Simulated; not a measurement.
`F[SiH](F)/C=C\[SiH3]` + `[NH2][GeH3]` → `F[SiH](F)[NH][GeH3]` + `C=C[SiH3]`  (ligand exchange at the Si–C bond)

Program: an electronic-structure code. Geometries: PBE0-D4/def2-TZVP. ΔE: electronic, gas phase. CCSD(T)/CBS is the MP2 limit (def2-TZVPP, def2-QZVPP) plus CCSD(T) − MP2 in def2-TZVPP, frozen cores. Functionals use def2-TZVPP. B3LYP here is the variant with VWN-RPA as its local correlation; programs differ in this. For Ge outer-core shells are correlated without core-valence functions, which leaves a few kJ/mol of doubt a bond. Scalar relativity is left out up to krypton. Each species was taken in one conformer, which may not be the lowest.

```
             level  ΔE (kJ/mol)
         r2SCAN-D4        -87.4
          B3LYP-D4        -87.8
           ωB97X-V        -89.2
            B2PLYP        -92.2
              PBE0        -85.6
CCSD(T)/def2-TZVPP        -91.7
    MP2/def2-QZVPP        -93.6
     MP2/CBS(def2)        -93.0
```

Question: What does CCSD(T)/CBS give? (Best estimate.)

Answer: the program gave: -91.4 kJ/mol. The listed levels differ from it by 4.0, 3.6, 2.2, -0.8, 5.8, -0.3, -2.2, -1.6 kJ/mol.

Largest T1 diagnostic among the species: 0.012.

From PBE to PBE0 (25 % exact exchange), in def2-TZVPP and without D4, ΔE moves by −6.0 kJ/mol. In def2-TZVPP, CCSD(T) changes the Hartree–Fock value by +13.6 kJ/mol (the triples alone add +2.5 kJ/mol) and MP2 changes it by +12.0 kJ/mol.

CCSD(T)/CBS has its own doubt, a few kJ/mol and more with outer-core shells, so smaller differences from it don't rank the levels.

Wall times of runs on species here (7 to 12 atoms): PBE0-D4/def2-TZVPP single point (4 runs), 1.4 to 2.3 s each on 2 to 4 threads, plus one NVIDIA H100 GPU for one of the runs; PBE0-D4/def2-TZVP vibrational analysis (2 runs), 38 to 65 s each on 2 threads. They ran on AMD EPYC 7R13 or Intel Xeon 6975P-C (where recorded). Some hosts and some GPUs were shared with other jobs. The program was a development build.
